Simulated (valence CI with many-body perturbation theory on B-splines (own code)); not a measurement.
## Forbidden lines of Pa⁵⁰⁺

Calculated by valence CI with perturbative core correlation (CI+MBPT): five valence electrons over a frozen Dirac-Fock core [Kr], a basis of 7 s, 7 p, 8 d, 6 f, 4 g, 1 h functions for each j, with the one-electron correlation potential Σ1 (screened to all orders), the two-electron term Σ2, the three-electron term Σ3, Breit, model QED; selected single and double excitations, second order for the rest, scaled by the run's own slope (own B-spline code, finite nucleus).

No measured spectrum was set against this ion. As an estimate, large intervals hold to a few tenths of a per cent, small ones and those within an open d or f shell to about a per cent. Excitations out of the core, of the other parity, are not computed and may begin above about 181 eV (a cautious bound); beyond it only levels of the ground parity were kept, without lifetimes.

Lines 1 to 50 of 120 in falling wavelength, among levels below 180.50 eV, chosen from the decays that carry over 1 % of a level's rate. Wavelengths and rates use the calculated energies. Electric multipoles are in the length gauge, E1 and E2 with the static RPA response of the core. Weak lines are less certain than strong ones. Lines between different terms over intervals too small for the method are left out, as are lines whose strength nearly cancels. The highest levels of a list are the least certain. Branching is blank where the lifetime is uncertain.

Levels are named by their leading jj configuration (3d3/2^4 stands for four electrons in 3d with j = 3/2), which in mixed levels can hold well under half, so a name can repeat and another be missing. Letters in brackets count levels of one name in rising energy.

```csv
λ vac (nm),Upper,Lower,Type,A (s⁻¹),Branch %
983.6,(4d3/2^3 4d5/2^2) J=11/2,(4d3/2^3 4d5/2^2) J=7/2 [a],E2,2.71e-07,
489.7,(4d3/2^3 4d5/2^2) J=9/2,(4d3/2^3 4d5/2^2) J=11/2,M1,6.10e+01,6.3
327.0,(4d3/2^3 4d5/2^2) J=9/2,(4d3/2^3 4d5/2^2) J=7/2 [a],M1,2.38e+02,24.6
256.8,(4d3/2^3 4d5/2^2) J=5/2 [b],(4d3/2^3 4d5/2^2) J=3/2 [a],M1,3.66e+02,1.4
178.5,(4d3/2^3 4d5/2^2) J=1/2,(4d3/2^3 4d5/2^2) J=3/2 [a],M1,3.19e+03,59.8
158.9,(4d3/2^3 4d5/2^2) J=7/2 [b],(4d3/2^3 4d5/2^2) J=7/2 [a],M1,4.37e+02,1.3
107.7,(4d3/2^3 4d5/2^2) J=3/2 [b],(4d3/2^3 4d5/2^2) J=5/2 [b],M1,1.23e+03,1.0
106.0,(4d3/2^3 4d5/2^2) J=5/2 [b],(4d3/2^3 4d5/2^2) J=5/2 [a],M1,4.99e+03,18.6
81.37,(4d3/2^2 4d5/2^3) J=3/2 [c],(4d3/2^2 4d5/2^3) J=5/2 [c],M1,7.22e+03,1.2
75.87,(4d3/2^3 4d5/2^2) J=3/2 [b],(4d3/2^3 4d5/2^2) J=3/2 [a],M1,3.71e+03,3.1
54.55,(4d3/2^2 4d5/2^3) J=5/2 [d],(4d3/2^2 4d5/2^3) J=5/2 [b],M1,1.18e+04,1.2
53.43,(4d3/2^3 4d5/2^2) J=3/2 [b],(4d3/2^3 4d5/2^2) J=5/2 [a],M1,2.71e+03,2.3
44.64,(4d3/2^2 4d5/2^3) J=5/2 [d],(4d3/2^2 4d5/2^3) J=7/2 [a],M1,1.07e+04,1.1
33.15,(4d3/2^2 4d5/2^3) J=1/2 [a],(4d3/2^3 4d5/2^2) J=3/2 [b],M1,1.60e+05,6.8
32.22,(4d3/2^2 4d5/2^3) J=3/2 [a],(4d3/2^3 4d5/2^2) J=3/2 [b],M1,7.26e+04,2.4
31.88,(4d3/2^2 4d5/2^3) J=5/2 [b],(4d3/2^3 4d5/2^2) J=3/2 [b],M1,8.26e+04,4.8
29.85,(4d3/2 4d5/2^4) J=11/2,(4d3/2^2 4d5/2^3) J=9/2 [c],M1,2.86e+04,1.1
28.26,(4d3/2^2 4d5/2^3) J=5/2 [c],(4d3/2^3 4d5/2^2) J=3/2 [b],M1,4.34e+05,20.5
28.22,(4d3/2^2 4d5/2^3) J=3/2 [b],(4d3/2^3 4d5/2^2) J=3/2 [b],M1,8.86e+03,1.1
27.69,(4d3/2^2 4d5/2^3) J=9/2 [a],(4d3/2^3 4d5/2^2) J=7/2 [b],M1,1.61e+05,12.9
27.33,(4d3/2^2 4d5/2^3) J=7/2 [a],(4d3/2^3 4d5/2^2) J=5/2 [b],M1,2.94e+05,15.8
27.30,(4d3/2^2 4d5/2^3) J=5/2 [a],(4d3/2^3 4d5/2^2) J=3/2 [a],M1,8.29e+04,2.6
26.78,(4d3/2^2 4d5/2^3) J=5/2 [a],(4d3/2^3 4d5/2^2) J=7/2 [a],M1,2.05e+05,6.3
26.77,(4d3/2 4d5/2^4) J=3/2 [a],(4d3/2^2 4d5/2^3) J=1/2 [b],M1,8.21e+04,2.0
26.50,(4d3/2^2 4d5/2^3) J=1/2 [a],(4d3/2^3 4d5/2^2) J=1/2,M1,6.07e+05,25.9
26.39,(4d3/2^3 4d5/2^2) J=5/2 [a],(4d3/2^4 4d5/2) J=5/2,M1,1.67e+06,100.0
26.28,(4d3/2^2 4d5/2^3) J=1/2 [b],(4d3/2^3 4d5/2^2) J=3/2 [b],M1,5.57e+04,3.7
26.23,(4d3/2^2 4d5/2^3) J=7/2 [a],(4d3/2^3 4d5/2^2) J=9/2,M1,4.18e+05,22.4
25.90,(4d3/2^2 4d5/2^3) J=3/2 [a],(4d3/2^3 4d5/2^2) J=1/2,M1,1.59e+05,5.2
25.82,(4d3/2^2 4d5/2^3) J=11/2,(4d3/2^3 4d5/2^2) J=9/2,M1,1.81e+05,14.5
25.66,(4d3/2^2 4d5/2^3) J=5/2 [b],(4d3/2^3 4d5/2^2) J=7/2 [b],M1,1.81e+05,10.4
25.64,(4d3/2 4d5/2^4) J=7/2 [a],(4d3/2^2 4d5/2^3) J=5/2 [c],M1,3.08e+05,9.4
25.43,(4d3/2 4d5/2^4) J=5/2 [a],(4d3/2^2 4d5/2^3) J=3/2 [a],M1,3.62e+05,7.6
25.41,(4d3/2^2 4d5/2^3) J=9/2 [a],(4d3/2^3 4d5/2^2) J=9/2,M1,1.63e+04,1.3
25.31,(4d3/2 4d5/2^4) J=9/2,(4d3/2^2 4d5/2^3) J=7/2 [c],M1,2.39e+05,10.3
24.98,(4d3/2 4d5/2^4) J=3/2 [a],(4d3/2^2 4d5/2^3) J=5/2 [c],M1,3.41e+05,8.4
24.80,(4d3/2^2 4d5/2^3) J=3/2 [a],(4d3/2^3 4d5/2^2) J=5/2 [b],M1,5.30e+05,17.3
24.72,(4d3/2 4d5/2^4) J=7/2 [a],(4d3/2^2 4d5/2^3) J=9/2 [b],M1,2.75e+05,8.4
24.60,(4d3/2^2 4d5/2^3) J=5/2 [b],(4d3/2^3 4d5/2^2) J=5/2 [b],M1,6.17e+05,35.5
24.53,(4d3/2^2 4d5/2^3) J=11/2,(4d3/2^3 4d5/2^2) J=11/2,M1,1.07e+06,85.5
24.28,(4d3/2^2 4d5/2^3) J=7/2 [a],(4d3/2^3 4d5/2^2) J=7/2 [a],M1,6.73e+05,36.1
24.20,(4d3/2 4d5/2^4) J=5/2 [b],(4d3/2^2 4d5/2^3) J=7/2 [c],M1,1.71e+05,6.7
24.16,(4d3/2^2 4d5/2^3) J=9/2 [a],(4d3/2^3 4d5/2^2) J=11/2,M1,4.16e+05,33.3
24.08,(4d3/2 4d5/2^4) J=11/2,(4d3/2^2 4d5/2^3) J=9/2 [b],M1,2.43e+05,9.6
24.07,(4d3/2^2 4d5/2^3) J=9/2 [b],(4d3/2^3 4d5/2^2) J=7/2 [b],M1,1.83e+05,9.4
23.71,(4d3/2^2 4d5/2^3) J=5/2 [a],(4d3/2^3 4d5/2^2) J=5/2 [a],M1,2.94e+06,90.8
23.59,(4d3/2^2 4d5/2^3) J=7/2 [b],(4d3/2^3 4d5/2^2) J=7/2 [b],M1,2.11e+05,34.1
23.58,(4d3/2^2 4d5/2^3) J=9/2 [a],(4d3/2^3 4d5/2^2) J=7/2 [a],M1,6.55e+05,52.4
23.41,(4d3/2^3 4d5/2^2) J=7/2 [a],(4d3/2^4 4d5/2) J=5/2,M1,7.63e+05,99.8
23.26,(4d3/2^2 4d5/2^3) J=5/2 [c],(4d3/2^3 4d5/2^2) J=7/2 [b],M1,6.37e+05,30.1
```

Time and hardware: the run behind this needed 6.3 min of wall time on one thread of Intel Xeon at 2.3 GHz. The host was shared with other jobs, which can slow a run.
